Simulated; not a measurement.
Reactions of GeH10Si3 (`[SiH3][SiH2][GeH2][SiH3]`).

Calculated with an electronic-structure code (gas phase, PBE0-D4/def2-TZVP geometries, no zero-point term in ΔE). CBS: MP2 limit from def2 TZ/QZ plus the TZ coupled-cluster correction, frozen cores. This one scheme is used for every species. Functionals use def2-TZVPP. def2 core potentials past Kr. For Br, Cd, Ge outer-core shells are correlated without core-valence functions, which leaves a few kJ/mol of doubt a bond. Scalar relativity is left out up to krypton. One conformer a species, not always the lowest.

```csv
reaction,ωB97M-V (eV)
`[SiH3][SiH2][GeH2][SiH3]` + `FC(Cl)Br` → `FC([SiH3])(Cl)Br` + `[SiH3][GeH2][SiH3]`,0.19
`[SiH3][SiH2][GeH2][SiH3]` + H₂ → `[SiH3][GeH3]` + `[SiH3][SiH3]`,0.05
`[SiH3][SiH2][GeH2][SiH3]` + `O=C(O)O` → `O=C(O)O[SiH2][SiH3]` + `[SiH3][GeH3]`,-0.55
`[SiH3][SiH2][GeH2][SiH3]` + `[SiH3][SiH2][SiH3]` → `[SiH3][SiH2][SiH2][GeH2][SiH2][SiH3]` + SiH₄,-0.12
`[SiH3][SiH2][GeH2][SiH3]` + `[AlH2][NH][SiH3]` → `[AlH2][N]([SiH3])[SiH3]` + `[SiH3][SiH2][GeH3]`,-0.32
`[SiH3][SiH2][GeH2][SiH3]` + `CC[N]([GeH3])[SiH](C)C` → `C[SiH](C)[N]([GeH3])[SiH2][SiH3]` + `C[CH2][GeH2][SiH3]`,-0.85
`[SiH3][SiH2][GeH2][SiH3]` + `[OH][Cd][SH]` → `[SiH3][O][Cd][SH]` + `[SiH3][SiH2][GeH3]`,-0.90
`[SiH3][SiH2][GeH2][SiH3]` + `BN[SiH2]Cl` → `BN([SiH2][SiH3])[SiH2]Cl` + `[SiH3][GeH3]`,-0.12
`[SiH3][SiH2][GeH2][SiH3]` + `BN[SiH3]` → `BN([SiH3])[SiH2][SiH3]` + `[SiH3][GeH3]`,-0.11
`[SiH3][SiH2][GeH2][SiH3]` → `[GeH2]` + `[SiH3][SiH2][SiH3]`,2.06
```

(1) Give the CCSD(T)/CBS values in the same order. (An estimate is asked.)

Largest T1 diagnostic: 0.015, for `[OH][Cd][SH]`.

## Answers

(1) The calculation gave: 0.22, 0.12, -0.50, -0.13, -0.30, -0.86, -0.85, -0.09, -0.08, 2.18 eV.

Wall-clock times of runs on species here (2 to 22 atoms): PBE0-D4/def2-TZVPP single point (25 runs), 0.05 to 24 s each on 2 to 5 threads, plus one NVIDIA H100 GPU for 6 of the runs; PBE0-D4/def2-TZVP vibrational analysis (18 runs), 0.15 s to 5.3 min each on 2 to 4 threads. They ran on various AMD EPYC, Arm Neoverse and Intel Xeon processors (where recorded). Some hosts and some GPUs were shared, and the program was a development build.
